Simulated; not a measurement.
Q: Cm36+, configuration [Kr] 4d10 4f14 (the NIST ground configuration). Method: Dirac Kohn-Sham, exchange-only PBE, spin-unpolarised, spherical densities, finite nucleus; Fermi nuclear charge, rms radius 5.8153 fm; computed with a radial shooting solver on a logarithmic mesh with Libxc functionals.

Spin-orbit splittings of the eigenvalues, e(l+1/2) - e(l-1/2), with zeta = 2 splitting/(2l+1) and mean radii in bohr:

| shell | occ. | splitting (eV) | zeta (eV) | <r> j=l-1/2 | <r> j=l+1/2 |
|---|---|---|---|---|---|
| 2p | 6 | 4745 | 3163 | 0.04252 | 0.05330 |
| 3p | 6 | 1110 | 740.2 | 0.1289 | 0.1481 |
| 3d | 10 | 220.5 | 88.19 | 0.1273 | 0.1329 |
| 4p | 6 | 304.3 | 202.9 | 0.2924 | 0.3276 |
| 4d | 10 | ? | ? | 0.3205 | 0.3304 |
| 4f | 14 | 15.84 | 4.527 | 0.3104 | 0.3150 |

Estimate the 4d splitting.

A: 56.42 eV (zeta = 22.57 eV).

Time and hardware: the run behind this took 0.1 s (wall time) on one thread (processor not recorded).
